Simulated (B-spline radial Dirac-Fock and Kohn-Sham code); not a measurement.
## Auger parameter of nobelium: the K level and its strongest K-LL line

Method: relaxed Dirac-Fock hole states (ΔSCF) with Breit and QED corrections and a finite nucleus. Computed with an atomic code on a B-spline grid. The modified Auger parameter α′ is the binding energy plus the kinetic energy of the Auger electron; it does not depend on the energy zero. For free ions it tends to fall with charge, since less charge screens the final holes.

| species | configuration | binding 1s (eV) | Auger line | kinetic (eV) | α′ (eV) |
| --- | --- | --- | --- | --- | --- |
| No | [Rn] 5f14 7s2 | 149203.9 | L1L2 J=1 | 91315.6 | 240519.6 |
| No | [Rn] 5f13 7s2 7p1 | 149213.4 | L1L2 J=1 | 91304.3 | 240517.7 |
| No⁺ | [Rn] 5f14 7s1 | 149211.4 | L1L2 J=1 | 91306.9 | 240518.3 |
| No²⁺ | [Rn] 5f14 | 149220.1 | L1L2 J=1 | 91297.3 | 240517.3 |
| No²⁺ (Watson 2.2 Å) | [Rn] 5f14 | 149207.0 | L1L2 J=1 | 91310.4 | 240517.3 |
| No²⁺ (Watson 2.4 Å) | [Rn] 5f14 | 149208.1 | L1L2 J=1 | 91309.3 | 240517.3 |
| No³⁺ | [Rn] 5f13 | 149238.1 | L1L2 J=1 | 91276.5 | 240514.6 |
| No³⁺ (Watson 2 Å) | [Rn] 5f13 | 149216.5 | L1L2 J=1 | 91298.1 | 240514.6 |
| No⁴⁺ | [Rn] 5f12 | 149257.7 | L1L2 J=1 | 91254.3 | 240512.0 |
| No⁵⁺ | [Rn] 5f11 | 149278.8 | L1L2 J=1 | 91230.7 | 240509.5 |
| No⁶⁺ | [Rn] 5f10 | 149301.2 | L1L2 J=1 | 91205.7 | 240506.9 |
| No⁷⁺ | [Rn] 5f9 | 149324.9 | L1L2 J=1 | 91179.5 | 240504.4 |

Timing: 4 of the runs behind this needed 66 to 96 s of wall time each, on one thread of various Arm Neoverse and Intel Xeon processors. The hosts were shared with other jobs.
